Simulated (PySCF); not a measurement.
- GFN2-xTB structure
- PBE0/pcSseg-1 with gauge-including orbitals
- program: PySCF 2.14.0 with density-fitted response routines
- one conformer, averaged over atoms made equivalent by symmetry, fast rotation or ring inversion, relativity neglected, no solvent

Referencing at the same level of theory: 1H (σ = 31.72 ppm) and 13C (σ = 186.93 ppm) vs TMS. Shifts are as computed. Against solution values, carbons near 30 ppm lie about +3 ppm off and those near 130 ppm about +5 ppm. Of 1211 compounds with measured shifts, 218 miss one by over three times the rms of a fit or turn the order of signals round; such compounds aren't used in these exercises.

Task: Order these molecules by the shift of their most shielded carbon, lowest δ first.
A. CC1=CC/1=C(/C)C(F)(F)F
B. C#C/C=N\CC
C. O=C[SiH2]O[SiH2]O[SiH3]
D. C=C[C@@H](O[SiH3])O[SiH2]C#N

Result: A (13.4 ppm, allylic methyl carbon), B (18.9 ppm, methyl carbon), D (100.8 ppm, sp3 carbon bearing two oxygens), C (252.0 ppm, carbonyl carbon).

Task: How many 13C and 1H signals does each give (equivalence by symmetry and fast rotation, but not about amide C–N or C=N bonds)? `O=C[SiH2]O[SiH2]O[SiH3]`, `C=C[C@@H](O[SiH3])O[SiH2]C#N`, `CC1=CC/1=C(/C)C(F)(F)F`, `C#C/C=N\CC`

Result: O=C[SiH2]O[SiH2]O[SiH3]: 1 C, 4 H; C=C[C@@H](O[SiH3])O[SiH2]C#N: 4 C, 7 H; CC1=CC/1=C(/C)C(F)(F)F: 7 C, 3 H; C#C/C=N\CC: 5 C, 4 H.

Run times: 4 timed runs behind this (PBE0/pcSseg-1 NMR shielding; inputs of 13 to 18 atoms) needed 16 to 75 s of wall time each, on one thread of Arm Neoverse N1 or Arm Neoverse V1 (where recorded). Some hosts were shared with other jobs, which can slow a run.
